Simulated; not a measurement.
## Nudged elastic band run: CH$_{7}$AlClFSi$_{2}$

Input:

```yaml
crystal:
  periodic: [false, false, false]
  atoms:
    - { symbol: C, position_ang: [-0.324405, -1.213856, 1.588982] }
    - { symbol: Si, position_ang: [0.617074, -0.400806, 0.187476] }
    - { symbol: F, position_ang: [2.194883, -0.516456, 0.608082] }
    - { symbol: Al, position_ang: [-0.031394, -0.625293, -2.038882] }
    - { symbol: Si, position_ang: [0.075292, 1.832788, 0.203728] }
    - { symbol: Cl, position_ang: [-0.608922, 1.72203, -1.875421] }
    - { symbol: H, position_ang: [0.001514, -0.863426, 2.560496] }
    - { symbol: H, position_ang: [-0.188675, -2.287992, 1.57393] }
    - { symbol: H, position_ang: [-1.387396, -1.024191, 1.511449] }
    - { symbol: H, position_ang: [1.046687, -0.622342, -3.04484] }
    - { symbol: H, position_ang: [-1.33928, -1.262311, -2.27983] }
    - { symbol: H, position_ang: [1.042325, 2.881181, 0.148423] }
    - { symbol: H, position_ang: [-1.077403, 2.345874, 0.871407] }
basis:
  gaussian: { orbitals: STO-3G }
hamiltonian:
  xc: hf
neb:
  order_check: false
  images: 9
  f_tol: 0.05
  max_iterations: 25
  initial_path: idpp
  final_atoms:
    - { symbol: C, position_ang: [-0.32368081, -1.21327179, 1.59025639] }
    - { symbol: Si, position_ang: [0.6159934, -0.40125533, 0.18707801] }
    - { symbol: F, position_ang: [2.19453565, -0.51802667, 0.60522524] }
    - { symbol: Al, position_ang: [-0.03389301, -0.6251116, -2.03948124] }
    - { symbol: Si, position_ang: [0.07650347, 1.83242885, 0.20327409] }
    - { symbol: Cl, position_ang: [-0.59555294, 1.72631205, -1.87974552] }
    - { symbol: H, position_ang: [0.00039356, -0.85908192, 2.56101414] }
    - { symbol: H, position_ang: [-0.18400713, -2.28698418, 1.57808092] }
    - { symbol: H, position_ang: [-1.38739161, -1.0281094, 1.51160794] }
    - { symbol: H, position_ang: [-1.34723353, -1.25320734, -2.27549424] }
    - { symbol: H, position_ang: [1.04139565, -0.63297641, -3.04844408] }
    - { symbol: H, position_ang: [1.04363968, 2.88116317, 0.15655598] }
    - { symbol: H, position_ang: [-1.08040238, 2.34332056, 0.86507234] }
```

Run as:

```bash
$ dft run input.yaml --threads 1 --pin off --max-ram 2048MiB --backend cpu --events-out ev --progress --plain --runs-dir out
```

Output, in part (warnings, iteration lines, the closing report on the highest movable image, with atoms numbered from 0):

```
NEB end point (image 0): max|allowed force component| = 9.018e-3 eV/Å (the criterion of neb.relax_end_points is 1.000e-2)
NEB end point (image 10): max|allowed force component| = 1.128e-2 eV/Å (the criterion of neb.relax_end_points is 1.000e-2)
NEB iter   1: max|band force component| = 2.942e0 eV/Å  barrier→ = 2.2026 eV  barrier← = 2.2026 eV  Δτ_max = 0.2000 Å  (269 SCF iters)
NEB iter   2: max|band force component| = 2.014e0 eV/Å  barrier→ = 1.6367 eV  barrier← = 1.6367 eV  Δτ_max = 0.1982 Å  (262 SCF iters)
NEB iter   3: max|band force component| = 1.279e0 eV/Å  barrier→ = 1.1122 eV  barrier← = 1.1122 eV  Δτ_max = 0.2000 Å  (249 SCF iters)
NEB iter   4: max|band force component| = 1.123e0 eV/Å  barrier→ = 0.7466 eV  barrier← = 0.7466 eV  Δτ_max = 0.2000 Å  (249 SCF iters)
NEB iter   5: max|band force component| = 5.658e-1 eV/Å  barrier→ = 0.5486 eV  barrier← = 0.5486 eV  Δτ_max = 0.1851 Å  (261 SCF iters)
NEB iter   6: max|band force component| = 3.125e-1 eV/Å  barrier→ = 0.4623 eV  barrier← = 0.4623 eV  CI = image 5  Δτ_max = 0.1066 Å  (256 SCF iters)
NEB iter   7: max|band force component| = 2.000e-1 eV/Å  barrier→ = 0.4439 eV  barrier← = 0.4439 eV  CI = image 5  Δτ_max = 0.0764 Å  (208 SCF iters)
NEB iter   8: max|band force component| = 1.335e-1 eV/Å  barrier→ = 0.4380 eV  barrier← = 0.4380 eV  CI = image 5  Δτ_max = 0.0835 Å  (207 SCF iters)
NEB iter   9: max|band force component| = 8.135e-2 eV/Å  barrier→ = 0.4359 eV  barrier← = 0.4360 eV  CI = image 5  Δτ_max = 0.0743 Å  (210 SCF iters)
NEB iter  10: max|band force component| = 8.001e-2 eV/Å  barrier→ = 0.4356 eV  barrier← = 0.4356 eV  CI = image 5  Δτ_max = 0.0836 Å  (211 SCF iters)
NEB iter  11: max|band force component| = 1.452e-1 eV/Å  barrier→ = 0.4354 eV  barrier← = 0.4354 eV  CI = image 5  Δτ_max = 0.0344 Å  (211 SCF iters)
NEB iter  12: max|band force component| = 1.007e-1 eV/Å  barrier→ = 0.4353 eV  barrier← = 0.4353 eV  CI = image 5  Δτ_max = 0.0331 Å  (215 SCF iters)
NEB iter  13: max|band force component| = 5.642e-2 eV/Å  barrier→ = 0.4352 eV  barrier← = 0.4352 eV  CI = image 5  Δτ_max = 0.0418 Å  (218 SCF iters)
NEB iter  14: max|band force component| = 3.193e-2 eV/Å  barrier→ = 0.4352 eV  barrier← = 0.4352 eV  CI = image 5  Δτ_max = 0.0000 Å  (599 SCF iters)
Total energy: -38216.84409152 eV, -1404.4431160562 hartree
Atom 0 at    -0.830728    -0.913036     1.349250 Å, force     0.003051    -0.002811    -0.007318 eV/Å
Atom 1 at     0.458899    -0.342657     0.108728 Å, force    -0.001262    -0.005131     0.002308 eV/Å
Atom 2 at     1.906619    -0.784391     0.753652 Å, force    -0.001078     0.001897     0.000076 eV/Å
Atom 3 at     0.151421    -1.301076    -1.975028 Å, force    -0.000559     0.005690    -0.004731 eV/Å
Atom 4 at     0.439692     1.934709     0.214039 Å, force     0.001360    -0.000246     0.005142 eV/Å
Atom 5 at    -0.034907     2.743363    -1.674086 Å, force    -0.001961     0.001293     0.000236 eV/Å
Atom 6 at    -0.629443    -0.539785     2.345398 Å, force     0.001147     0.001772     0.000434 eV/Å
Atom 7 at    -0.864597    -1.993533     1.412819 Å, force    -0.004190     0.000049     0.004494 eV/Å
Atom 8 at    -1.821586    -0.574984     1.072402 Å, force    -0.001027     0.000598     0.000385 eV/Å
Atom 9 at    -0.068918    -0.480002    -3.179760 Å, force     0.001497    -0.003150     0.004321 eV/Å
Atom 10 at     0.166976    -2.775440    -2.061025 Å, force     0.001078    -0.001132    -0.000637 eV/Å
Atom 11 at     1.694281     2.520449     0.556198 Å, force    -0.000582     0.001968    -0.003202 eV/Å
Atom 12 at    -0.547408     2.471584     1.092413 Å, force     0.002526    -0.000798    -0.001508 eV/Å
Dipole moment:    -0.064271    -0.522822     0.231429 e Å
```

The forces met the threshold. A vibrational analysis at the climbing image gives one clearly imaginary mode, 112i cm⁻¹, and a faint second one (18i cm⁻¹) that may be numerical noise or a soft torsion: probably a first-order saddle point. Limits of this set-up: minimal basis.

Final band (atoms are numbered from 1 in the order of the input):

```tsv
image	path coordinate (Å)	energy (eV)	dihedral Si5–Si2–Al4–H10 (°)
0	0.00	0.00	100
1	0.77	0.12	85
2	1.54	0.33	68
3	2.32	0.38	46
4	3.09	0.42	22
5	3.86	0.44	-1
6	4.62	0.42	-23
7	5.38	0.38	-46
8	6.14	0.33	-67
9	6.90	0.18	-83
10	7.65	0.00	-102
```

Time of the run: 11 min on 1 CPU thread of a shared host.
